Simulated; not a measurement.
Species: Rf40+. Configuration: [Kr] 4d10 4f14 5s2 5p2 (not the ground configuration). Method: Dirac Kohn-Sham, PBE, spin-unpolarised, spherical densities, point nucleus; open shells fill j = l - 1/2 first; computed with a radial shooting solver on a logarithmic mesh with Libxc functionals.

Normalised radial functions P(r) = r R(r) (large component), r in bohr:

r	4p3/2	4f5/2	5s1/2
0.001547	0.0219	0.0000	0.3168
0.002015	0.0348	0.0000	0.3499
0.002603	0.0542	0.0000	0.3762
0.003389	0.0847	0.0000	0.3913
0.004378	0.1289	0.0001	0.3866
0.005701	0.1953	0.0001	0.3515
0.007364	0.2861	0.0004	0.2775
0.009589	0.4116	0.0009	0.1508
0.01239	0.5632	0.0021	-0.0220
0.01613	0.7361	0.0051	-0.2362
0.02083	0.8837	0.0119	-0.4375
0.02713	0.9458	0.0278	-0.5622
0.03505	0.8251	0.0615	-0.5105
0.04563	0.4265	0.1332	-0.2127
0.05895	-0.2212	0.2662	0.2652
0.07676	-0.9544	0.5050	0.7112
0.09915	-1.3197	0.8591	0.7374
0.1291	-0.9040	1.3264	0.1315
0.1668	0.2767	1.7694	-0.7462
0.2172	1.6232	2.0206	-1.0937
0.2805	2.1788	1.8999	-0.3274
0.3653	1.7203	1.4091	1.0622
0.4718	0.8637	0.7958	1.7810
0.6144	0.2507	0.3033	1.3662
0.7936	0.0406	0.0739	0.5692
1.033	0.0028	0.0090	0.1140
1.335	0.0001	0.0005	0.0104
1.738	0.0000	0.0000	0.0003

4p3/2: eigenvalue -2838.7 eV, 2 radial nodes at r = 0.0545, 0.158 bohr, <r> = 0.293 bohr, 90 % of the charge inside 0.421 bohr. 4f5/2: eigenvalue -2018.0 eV, 0 radial nodes, <r> = 0.273 bohr, 90 % of the charge inside 0.414 bohr. 5s1/2: eigenvalue -1741.3 eV, 4 radial nodes at r = 0.0120, 0.0515, 0.134, 0.299 bohr, <r> = 0.487 bohr, 90 % of the charge inside 0.679 bohr.

Timing: the calculation behind this took 0.2 s (wall time) on one thread of Arm Neoverse N1. The host was shared with other jobs.
